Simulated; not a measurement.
Reactions of CH$_{4}$AlFOS, SMILES `C[O][Al]([F])[SH]`.

Gas-phase electronic energies from the program, PBE0-D4/def2-TZVP geometries. CBS: MP2 limit from def2 TZ/QZ plus the TZ coupled-cluster correction, frozen cores. This one scheme is used for every species. Functionals use def2-TZVPP. def2 core potentials past Kr. For Ga, Ge, Se, Sn outer-core shells are correlated without core-valence functions, which leaves a few kJ/mol of doubt a bond. Scalar relativity is left out up to krypton. One conformer a species, not always the lowest. Close contacts that the SMILES don't draw, and that count in the energies: H···Al 2.02 Å in `B[NH][Al]([F])[SH]`.

```tsv
reaction	PBE0-D4 (kcal/mol)	ωB97M-V (kcal/mol)	CCSD(T)/CBS(def2) (kcal/mol)
`C[O][Al]([F])[SH]` + `NN` → `CNN` + `[OH][Al]([F])[SH]`	-8.3	-8.1	-8.9
`C[O][Al]([F])[SH]` + H₂S → `[F][Al]([SH])[SH]` + CH₃OH	3.2	5.3	5.0
`C[O][Al]([F])[SH]` + `C=C(C)Cl` → `C[O][AlH][SH]` + `C/C(Cl)=C/F`	60.8	62.5	65.6
`C[O][Al]([F])[SH]` + `N=[CH][SnH3]` → `N=[CH][Al]([F])[SH]` + `C[O][SnH3]`	21.7	21.8	21.5
`C[O][Al]([F])[SH]` + NH₃ → `[NH2][Al]([F])[SH]` + CH₃OH	9.4	9.8	9.9
`C[O][Al]([F])[SH]` + `[SiH3]N[SiH2]Cl` → `C[O][Al]([F])[Cl]` + `[SiH3]N[SiH2]S`	-0.7	-0.5	-0.9
`C[O][Al]([F])[SH]` + `[F][Sn][O][SiH3]` → `C[O][Al]([F])[O][SiH3]` + `[F][Sn][SH]`	-11.9	-11.2	-11.1
`C[O][Al]([F])[SH]` + `[CH3][Ga]([F])[SeH]` → `C[O][Al]([CH3])[F]` + `[F][Ga]([SH])[SeH]`	3.2	3.3	4.4
`C[O][Al]([F])[SH]` + `N[SiH2][GeH3]` → `[NH2][Al]([F])[SH]` + `CO[SiH2][GeH3]`	-0.3	-0.5	-0.8
`C[O][Al]([F])[SH]` + `BN[SiH2][SiH3]` → `B[NH][Al]([F])[SH]` + `CO[SiH2][SiH3]`	2.9	3.1	3.1
```

Largest T1 diagnostic: 0.016, for `[F][Sn][SH]`.

Wall times of runs on species here (3 to 12 atoms): PBE0-D4/def2-TZVPP single point (29 runs), 0.25 to 6.5 s each on 2 to 4 threads, plus one NVIDIA H100 GPU for one of the runs; PBE0-D4/def2-TZVP vibrational analysis (24 runs), 2.9 s to 3.1 min each on 2 to 4 threads, plus one NVIDIA H100 GPU for 2 of the runs. They ran on various AMD EPYC, Arm Neoverse and Intel Xeon processors (where recorded). Some hosts and some GPUs were shared with other jobs. The program was a development build.
